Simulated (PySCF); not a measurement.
Atoms are numbered as in `[CH3:1][O:2][C:3](=[O:4])[c:5]1[o:6][cH:7][c:8]([CH3:9])[p:10]1`. Each H is labelled by its parent atom.

Computed data (PySCF 2.14.0 with density-fitted response routines): shieldings: GIAO HF/pcSseg-1, geometry from PBE0-D3(BJ)/def2-SVP. No relativistic terms, no solvent model, averaged over atoms made equivalent by symmetry, fast rotation or ring inversion, one computed conformer.

Task: List the cross peaks expected in HSQC, COSY and HMBC spectra.

Result: 

HSQC (one-bond C–H):
```
          δH          δC
8.04 (H(C7))  158.1 (C7)
3.76 (H(C1))   48.9 (C1)
2.41 (H(C9))   12.6 (C9)
```

HMBC (two and three bonds, from the bond graph):
```
          δH                                 δC
8.04 (H(C7))  197.9 (C5), 143.4 (C8), 12.6 (C9)
3.76 (H(C1))                         166.5 (C3)
2.41 (H(C9))             158.1 (C7), 143.4 (C8)
```

No COSY cross peaks are expected.

Shifts are taken against calculated references (same method and geometry level): ¹H (σ = 31.69 ppm) and ¹³C (σ = 190.85 ppm) vs TMS.

Short H···H contacts in this conformer between protons four or more bonds apart (candidates for NOE cross peaks, intensity ∝ r⁻⁶): H(C7)···H(C9) 2.64 Å.

Shifts are as computed. Against solution values, carbons near 30 ppm lie about -0 ppm off and those near 130 ppm about +7 ppm. Of 1313 compounds with measured shifts, 239 miss one by over three times the rms of a fit or turn the order of signals round; such compounds aren't used in these exercises.

Time and hardware: the HF/pcSseg-1 NMR shielding run behind this (17 atoms in its input) needed 18 s on one thread of Arm Neoverse V2, with a peak memory of 1.2 GiB. The host was shared, so the time is rough.
